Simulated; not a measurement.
Born–Oppenheimer molecular dynamics of FGe2H5 (8 atoms, charge 0, multiplicity 1). It starts at the highest image of a converged band, a first-order saddle point between two minima.

Method: RKS PBE/def2-SVP.

```yaml
ensemble: NVE (velocity Verlet)
time_step: 0.5 fs
steps_asked: 200
starting_velocities_drawn_for: 100 K
seed: 8520
```

First frame:

```xyz
8
Properties=species:S:1:pos:R:3
Ge 0.305 0.091 -0.487
Ge 1.064 0.077 2.119
H -0.189 -0.141 3.015
H 2.045 -1.105 2.360
H 1.760 1.407 2.534
H 1.843 0.045 -0.309
H -0.521 1.068 0.386
F -0.370 -1.547 -0.375
```

What does the run give?

The run went to its last step.

| Property | Result |
| --- | --- |
| steps done | 200 |
| time covered | 100 fs |
| mean temperature over the second half | 1183 K |
| spread of the potential energy over the second half | 34.0 meV per atom |
| mean potential energy of the second half above the start | -105.0 meV per atom |

The conserved energy stayed within 0.17 meV per atom of its start (net change -0.012 meV per atom), so the integration is sound. The kinetic energy rose, since the run started high on the potential surface and went downhill. A run of 0.1 ps of so small a system gives no equilibrium averages. The orbitals stay closed-shell, which can raise the energy where a bond breaks towards radicals; this wasn't checked here.

What happens to the structure?

Between its relaxed ends the band would form Ge2–H6 and break Ge1–Ge2, Ge1–H6. These pairs go: Ge2–H6 2.55 → 3.01 Å, Ge1–Ge2 2.72 → 2.46 Å, Ge1–H6 1.55 → 1.66 Å. In the last frame they stand as before the step (other bonds may differ from the relaxed reactants and products). It ends as one piece, FGe2H5. Pairs count as bonded within 1.25 times the sum of covalent radii (0.12 Å more for H–H). The details hang on the random start.

How do temperature and energy run in time?


| time (fs) | T (K) | potential energy less start (eV) | conserved less start (meV/atom) |
| --- | --- | --- | --- |
| 0 | 100 | 0.000 | 0.00 |
| 5 | 72 | 0.022 | 0.03 |
| 10 | 135 | -0.027 | 0.02 |
| 15 | 389 | -0.224 | 0.03 |
| 20 | 1122 | -0.792 | 0.03 |
| 25 | 2078 | -1.536 | -0.15 |
| 30 | 1620 | -1.179 | -0.10 |
| 35 | 493 | -0.304 | 0.08 |
| 40 | 1062 | -0.746 | -0.03 |
| 45 | 1911 | -1.406 | -0.14 |
| 50 | 1494 | -1.081 | -0.04 |
| 55 | 1048 | -0.735 | -0.07 |
| 60 | 636 | -0.416 | 0.04 |
| 65 | 927 | -0.642 | -0.03 |
| 70 | 1412 | -1.018 | -0.05 |
| 75 | 1680 | -1.226 | -0.11 |
| 80 | 1021 | -0.715 | -0.02 |
| 85 | 701 | -0.466 | 0.04 |
| 90 | 1288 | -0.922 | -0.04 |
| 95 | 1691 | -1.234 | -0.10 |
| 100 | 1343 | -0.964 | -0.01 |

Time of the run: 2.4 min on 2 threads of Intel(R) Xeon(R) 6975P-C (Granite Rapids) (shared host), peak memory 0.16 GiB.
